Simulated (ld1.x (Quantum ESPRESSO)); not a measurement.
# Sr (Z = 38): ultrasoft pseudisation with BP86, fully relativistic reference atom.

The input file (ld1.x (Quantum ESPRESSO) 7.5):

```
&input
   title='Sr', zed=38., rel=2, dft='BP', iswitch=3,
   config='[Kr] 4d0 5s2 5p0', rel_dist='average',
   nld=5, rlderiv=3.30, eminld=-5.0, emaxld=5.0, deld=0.02
 /
 &inputp
   pseudotype=3, tm=.true., lloc=-1, rcloc=1.70,
   nlcc=.true., rcore=2.10,
   which_augfun='PSQ', rmatch_augfun=1.55,
   file_pseudopw='Sr.UPF', file_wfcaegen='ae.wfc', file_wfcncgen='nc.wfc', file_beta='beta', file_chi='chi', file_wfcusgen='us.wfc'
 /
6
4S  1  0   2.00   0.00  1.75  2.05  0.0
5S  2  0   2.00   0.00  1.75  2.05  0.0
4P  2  1   6.00   0.00  2.25  2.85  0.0
5P  3  1   0.00   0.00  2.25  2.85  0.0
4D  3  2   0.00   0.00  2.45  3.05  0.0
4D  3  2   0.00   4.80  2.45  3.05  0.0
 &test
   configts(1)='4s2 4p6 4d0 5s2 5p0'
 /
```

Command:

```bash
ld1.x < Sr.in > Sr.out
```

Output (shortened: banner, matrices, multipoles, cross overlaps and the repeated all-electron block are left out):

```
[... start of the log left out ...]

     Wfc 4P LC norm =  0.99986294 SC norm =  0.00013692 missing  0.00000014

     Wfc 5P LC norm =  0.99998908 SC norm =  0.00001050 missing  0.00000042

     Wfc 5P LC norm =  0.99998941 SC norm =  0.00000840 missing  0.00000219

     Wfc 4D LC norm =  0.99996417 SC norm =  0.00003567 missing  0.00000016

     Wfc 4D LC norm =  0.99996510 SC norm =  0.00003162 missing  0.00000329
      Wfc-us  4S rcutus= 2.039  Estimated cut-off energy=    12.87 Ry
      Wfc-us  5S rcutus= 2.039  Estimated cut-off energy=    25.49 Ry
      Wfc-us  4P rcutus= 2.822  Estimated cut-off energy=    10.87 Ry
      Wfc-us  4P rcutus= 2.822  Estimated cut-off energy=    10.83 Ry
      Wfc-us  5P rcutus= 2.822  Estimated cut-off energy=    20.51 Ry
      Wfc-us  5P rcutus= 2.822  Estimated cut-off energy=    20.41 Ry
      Wfc-us  4D rcutus= 3.042  Estimated cut-off energy=    12.20 Ry
      Wfc-us  4D rcutus= 3.042  Estimated cut-off energy=    12.19 Ry
      Wfc-us  4D rcutus= 3.042  Estimated cut-off energy=    17.24 Ry
      Wfc-us  4D rcutus= 3.042  Estimated cut-off energy=    17.17 Ry

      Problem with multipole  9  2:  9  2 l3=  4     -0.0000219
      Problem with multipole  9  2: 10  2 l3=  0      0.0000241
      Problem with multipole  9  2: 10  2 l3=  2      0.0000581
      Problem with multipole  9  2: 10  2 l3=  4      0.0001388
      Problem with multipole 10  2: 10  2 l3=  4      0.0000166

     Q pseudized with Bessel functions
     Expected ecutrho=     393.0651 due to l1=  2   l2=  2

 %%%%%%%%%%%%%%%%%%%%%%%%%%%%%%%%%%%%%%%%%%%%%%%%%%%%%%%%%%%%%%%%%%%%%%%%%%%%%%
     Error in routine chargeps (1):
     negative rho
 %%%%%%%%%%%%%%%%%%%%%%%%%%%%%%%%%%%%%%%%%%%%%%%%%%%%%%%%%%%%%%%%%%%%%%%%%%%%%%

     stopping ...
```

The run stopped because the spherical valence density built from the smooth waves and the augmentation charge turned negative at some radius.

The run took about 0.56 s on one core of a shared server CPU.
